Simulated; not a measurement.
All-electron atom: Fr2+ in [Hg] 6p5. Method: Dirac Kohn-Sham, relativistic LDA (MacDonald-Vosko exchange, VWN5 correlation), spin-unpolarised, spherical densities, finite nucleus; open shells fill j = l - 1/2 first; Fermi nuclear charge, rms radius 5.6951 fm; computed with a radial shooting solver on a logarithmic mesh with Libxc functionals.

Radial electron density D(r) = 4 pi r^2 rho(r):

```
   r/bohr * D(r) (the largest magnitude, 165, reaches the edge; | marks zero)
0.0009286 |    *
  0.00109 |     *
 0.001279 |       *
 0.001501 |         *
 0.001761 |           *
  0.00205 |             *
 0.002406 |                *
 0.002823 |                    *
 0.003313 |                       *
 0.003888 |                           *
 0.004563 |                               *
 0.005312 |                                   *
 0.006234 |                                      *
 0.007315 |                                         *
 0.008585 |                                          *
  0.01007 |                                           *
  0.01173 |                                          *
  0.01376 |                                        *
  0.01615 |                                       *
  0.01895 |                                      *
  0.02224 |                                      *
  0.02589 |                                         *
  0.03039 |                                             *
  0.03566 |                                                  *
  0.04185 |                                                      *
  0.04911 |                                                      *
  0.05717 |                                                   *
  0.06709 |                                              *
  0.07873 |                                           *
  0.09239 |                                             *
   0.1084 |                                                 *
   0.1272 |                                                    *
   0.1481 |                                                 *
   0.1738 |                                        *
    0.204 |                                *
   0.2394 |                               *
   0.2809 |                                  *
    0.327 |                                    *
   0.3837 |                                *
   0.4503 |                       *
   0.5285 |               *
   0.6202 |           *
    0.722 |          *
   0.8472 |        *
   0.9942 |      *
    1.167 |    *
    1.369 |  *
    1.594 |  *
    1.871 | *
    2.195 |*
    2.576 |*
    3.023 *
    3.547 *
     4.13 *
    4.846 *
    5.687 *
    6.674 *
```

D(r) has 4 maxima, at r = 0.00984, 0.0457, 0.127, 0.319 bohr, and minima at 0.0196, 0.0813, 0.228 bohr, inside which lie 2.04, 11.02, 30.12 electrons.

The calculation behind this needed 0.18 s (wall time) on one thread of Arm Neoverse V2. The host was shared with other jobs.
